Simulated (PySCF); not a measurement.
This PySCF input asks for the NMR shieldings of `InChI=1S/C5H12SSeSi/c8-4-2-6-5-1-3-7-5/h5H,1-4H2,8H3/t5-/m1/s1`; the geometry comes from GFN2-xTB.

```python
import basis_set_exchange as bse
import numpy as np
from pyscf import gto, dft
from pyscf.prop import nmr

atoms = """
Si   -3.472182    0.835812   -0.501146
C    -1.771814    0.031869   -0.804639
C    -1.375768   -0.911659    0.308402
S     0.259795   -1.687127    0.035772
C     1.331953   -0.283599    0.311169
C     2.814439   -0.628812    0.376031
C     3.384705    0.594792   -0.337504
Se    1.661368    1.068909   -1.184683
H    -3.409711    1.614516    0.737989
H    -4.475002   -0.221006   -0.358756
H    -3.781829    1.700887   -1.636073
H    -1.773501   -0.513759   -1.749586
H    -1.017966    0.820222   -0.903109
H    -2.064535   -1.753038    0.379054
H    -1.330786   -0.407979    1.274774
H     0.966717    0.278676    1.171805
H     3.186070   -0.783400    1.390382
H     3.002320   -1.534504   -0.201790
H     3.688075    1.392664    0.339292
H     4.172506    0.397216   -1.060116
"""
names = dict.fromkeys(["Si", "C", "S", "Se", "H"], "pcSseg-1")
basis = {el: gto.basis.parse(bse.get_basis(n, elements=[el], fmt="nwchem")) for el, n in names.items()}
mol = gto.M(atom=atoms, basis=basis, charge=0, verbose=0)
mf = dft.RKS(mol, xc="PBE0")
mf.grids.level = 2
mf.grids.alignment = dft.numint.BLKSIZE   # the property module wants whole blocks of grid points
mf.conv_tol = 1e-9
mf.kernel()

calc = nmr.RKS(mf)   # GIAO
C = mf.mo_coeff
Co = C[:, mf.mo_occ > 0]
resp = mf.gen_response(singlet=True, hermi=2)
def vind(x):   # induced exchange potential for any number of trial vectors
    d = np.einsum("pi,xij,qj->xpq", C, 2 * x.reshape(-1, C.shape[1], Co.shape[1]), Co, optimize=True)
    return np.einsum("xpq,pi,qj->xij", resp(d - d.transpose(0, 2, 1)), C, Co, optimize=True).ravel()
mo1, _ = nmr.rhf.solve_mo1(calc, with_cphf=vind)
sigma = calc.kernel(mo1)
for i, s in enumerate(sigma):   # ppm
    w = np.linalg.eigvalsh((s + s.T) / 2)
    print("%2d %-2s iso %8.1f  s11 %8.1f  s22 %8.1f  s33 %8.1f" % (i, mol.atom_pure_symbol(i), w.mean(), *w))
```

Question: Give the expected output.

Answer: 
```
 0 Si iso    421.3  s11    393.0  s22    404.6  s33    466.3
 1 C  iso    175.7  s11    158.7  s22    180.0  s33    188.5
 2 C  iso    145.1  s11    126.5  s22    140.7  s33    168.3
 3 S  iso    408.2  s11    292.9  s22    369.6  s33    562.1
 4 C  iso    121.6  s11     79.1  s22    131.6  s33    153.9
 5 C  iso    149.0  s11    114.0  s22    157.9  s33    175.1
 6 C  iso    160.3  s11    141.3  s22    154.3  s33    185.2
 7 Se iso   1200.1  s11    298.2  s22   1090.6  s33   2211.7
 8 H  iso     28.0  s11     24.3  s22     26.8  s33     32.9
 9 H  iso     28.0  s11     24.5  s22     26.1  s33     33.5
10 H  iso     27.8  s11     24.1  s22     25.6  s33     33.6
11 H  iso     30.9  s11     26.2  s22     30.4  s33     36.0
12 H  iso     30.5  s11     22.6  s22     30.4  s33     38.6
13 H  iso     29.2  s11     22.7  s22     29.0  s33     36.0
14 H  iso     29.0  s11     23.3  s22     29.9  s33     33.7
15 H  iso     26.4  s11     21.3  s22     28.6  s33     29.3
16 H  iso     29.0  s11     24.2  s22     26.0  s33     36.7
17 H  iso     28.4  s11     24.4  s22     28.6  s33     32.4
18 H  iso     27.9  s11     23.3  s22     25.9  s33     34.5
19 H  iso     28.7  s11     24.1  s22     25.4  s33     36.4
```

These numbers come from an equivalent density-fitted implementation of the same equations, which agrees with the script to about 0.01 ppm for H and up to a few tenths of a ppm for heavy atoms, so last digits may differ.

Relativistic effects, spin–orbit coupling among them, are left out; they matter for Se and for the light atoms bonded to it.

Size and cost of the density-fitted run: 234 basis functions, 99 s wall time on 1 thread of an Arm Neoverse N1, shared host; peak memory 1 GiB.
